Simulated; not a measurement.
Charge is removed step by step from the 6d down level of neutral tennessine, starting from [Rn] 5f14 6d(up 5, down 5) 7s2 7p5. Level of theory: scalar-relativistic Kohn-Sham, r2SCAN, spin-polarised, spherical densities, finite nucleus; open shells are filled with parallel spins first (spin-orbit coupling, left out, can overturn this in heavy ions); meta-GGA in the generalised Kohn-Sham scheme; Fermi nuclear charge, rms radius 6.13 fm (estimated from 0.836 A^(1/3) + 0.57 fm) (a radial shooting solver on a logarithmic mesh with Libxc functionals). At the starting occupation the eigenvalue is -31.991 eV. Estimate the energy to remove one whole electron from this level, the eigenvalue at the end, and how far E(n) bends from a straight line.

Answer. Delta-SCF 37.561 eV; final eigenvalue -43.396 eV; the deviation from the straight line is -1.426 eV at 0.5 electron removed, the largest on the grid computed. Slater's transition state (half an electron removed) gives 37.529 eV. Integrating minus the eigenvalue over the occupation (Janak's theorem) gives 37.584 eV. In this scalar-relativistic scheme the density is built from large components alone, so the theorem holds only approximately. The mean slope of the eigenvalue, de/dn, is 11.4 eV per electron.

Time and hardware: 11 timed runs behind this took 0.4 to 0.44 s of wall time each (median 0.43 s), on one thread (processor not recorded).
